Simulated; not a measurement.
Species: Ds VI. Configuration: [Hg] 5f14 6p5 6d5 7s1 (not the ground configuration). Calculated with a radial shooting solver on a logarithmic mesh with Libxc functionals: scalar-relativistic Kohn-Sham, PBEsol, spin-polarised, spherical densities, finite nucleus; open shells are filled with parallel spins first (spin-orbit coupling, left out, can overturn this in heavy ions); Fermi nuclear charge, rms radius 6.05 fm (estimated from 0.836 A^(1/3) + 0.57 fm).

Normalised radial functions P(r) = r R(r), r in bohr:

r	6s down	6d up	7s down
0.001791	0.1767	0.0001	0.0785
0.002408	0.1894	0.0003	0.0841
0.003263	0.1933	0.0006	0.0859
0.004423	0.1819	0.0013	0.0808
0.005994	0.1474	0.0028	0.0655
0.008123	0.0829	0.0060	0.0368
0.01101	-0.0138	0.0126	-0.0062
0.01492	-0.1318	0.0254	-0.0586
0.02022	-0.2376	0.0491	-0.1056
0.0274	-0.2717	0.0889	-0.1207
0.03714	-0.1688	0.1463	-0.0747
0.05034	0.0783	0.2093	0.0352
0.06768	0.3290	0.2391	0.1464
0.09172	0.3361	0.1756	0.1484
0.1243	-0.0509	-0.0191	-0.0249
0.1685	-0.4854	-0.2564	-0.2160
0.2283	-0.3143	-0.3020	-0.1318
0.3094	0.4328	-0.0028	0.2019
0.4194	0.6881	0.4003	0.2841
0.5683	-0.1507	0.4097	-0.1289
0.7703	-1.1114	-0.1054	-0.4678
1.044	-1.1647	-0.7125	-0.1560
1.403	-0.6180	-0.9404	0.5029
1.902	-0.1721	-0.7260	0.8520
2.578	-0.0234	-0.3408	0.6406
3.494	-0.0013	-0.0902	0.2497
4.735	0.0000	-0.0115	0.0470
6.417	0.0000	-0.0005	0.0035

6s down: eigenvalue -182.96 eV, 5 radial nodes at r = 0.0106, 0.0463, 0.121, 0.262, 0.546 bohr, <r> = 0.961 bohr, 90 % of the charge inside 1.35 bohr. 6d up: eigenvalue -66.335 eV, 3 radial nodes at r = 0.121, 0.310, 0.733 bohr, <r> = 1.56 bohr, 90 % of the charge inside 2.25 bohr. 7s down (empty): eigenvalue -55.663 eV, 6 radial nodes at r = 0.0106, 0.0462, 0.120, 0.259, 0.527, 1.12 bohr, <r> = 2.08 bohr, 90 % of the charge inside 2.91 bohr.

Time and hardware: the run behind this needed 0.41 s of wall time on one thread (processor not recorded).
